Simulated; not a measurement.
Reactions of `C[SiH](F)[SeH]`.

Isolated molecules relaxed with PBE0-D4/def2-TZVP; ΔE leaves out vibrations. CCSD(T)/CBS adds triple-zeta CCSD(T) − MP2 to the extrapolated MP2 energy (def2 sets, frozen cores). This one scheme is used for every species, atoms too. Functionals use def2-TZVPP. No spin–orbit coupling; open shells (•) take unrestricted orbitals. Spin–orbit coupling would lower the free atoms: a little for Cl. Elements past krypton have def2 core potentials. For Ge, Se, Te outer-core shells are correlated without core-valence functions, so the limit isn't a true one: a few kJ/mol of doubt a bond, and 10 to 20 or more in all where bonds break to atoms. Scalar relativity is left out up to krypton. One conformer a species, not always the lowest.

```json
{"reaction": "`C[SiH](F)[SeH]` + `O[SiH2][TeH]` → `C[Te][SiH2]O` + `F[SiH2][SeH]`", "HF/CBS(def2) (kJ/mol)": "55", "B2PLYP (kJ/mol)": "53"}
{"reaction": "`C[SiH](F)[SeH]` + `[CH3]`• → `C[Si](F)[SeH]`• + CH₄", "HF/CBS(def2) (kJ/mol)": "-30", "B2PLYP (kJ/mol)": "-65"}
{"reaction": "`C[SiH](F)[SeH]` + `O=[CH][GeH3]` → `O=[CH][GeH2][SeH]` + `C[SiH2]F`", "HF/CBS(def2) (kJ/mol)": "-1", "B2PLYP (kJ/mol)": "4"}
{"reaction": "`C[SiH](F)[SeH]` + `N[SiH](Cl)Cl` → `C[SiH](F)N[SiH](Cl)Cl` + H₂Se", "HF/CBS(def2) (kJ/mol)": "-14", "B2PLYP (kJ/mol)": "-9"}
{"reaction": "`C[SiH](F)[SeH]` + `CCO` → `CC(O)[SeH]` + `C[SiH2]F`", "HF/CBS(def2) (kJ/mol)": "118", "B2PLYP (kJ/mol)": "113"}
{"reaction": "`C[SiH](F)[SeH]` + Cl• → `C[Si](F)[SeH]`• + HCl", "HF/CBS(def2) (kJ/mol)": "4", "B2PLYP (kJ/mol)": "-39"}
{"reaction": "`C[SiH](F)[SeH]` + `FB(S)Cl` → `CSB(F)Cl` + `F[SiH2][SeH]`", "HF/CBS(def2) (kJ/mol)": "56", "B2PLYP (kJ/mol)": "58"}
{"reaction": "`C[SiH](F)[SeH]` + H• → `C[Si](F)[SeH]`• + H₂", "HF/CBS(def2) (kJ/mol)": "-24", "B2PLYP (kJ/mol)": "-55"}
```

Question: Give the CCSD(T)/CBS values in the same order. (Best estimate.)

Answer: Computed: 51, -60, 8, -10, 113, -39, 59, -49 kJ/mol.

Largest T1 diagnostic: 0.014, for `O=[CH][GeH3]`.

Wall times of runs on species here (2 to 13 atoms): PBE0-D4/def2-TZVPP single point (19 runs), 0.05 to 8 s each on 2 to 4 threads, plus one NVIDIA H100 GPU for one of the runs; PBE0-D4/def2-TZVP vibrational analysis (15 runs), 0.15 s to 3.5 min each on 2 to 4 threads, plus one NVIDIA H100 GPU for one of the runs. They ran on various AMD EPYC, Arm Neoverse and Intel Xeon processors (where recorded). Some hosts and some GPUs were shared with other jobs. The program was a development build.
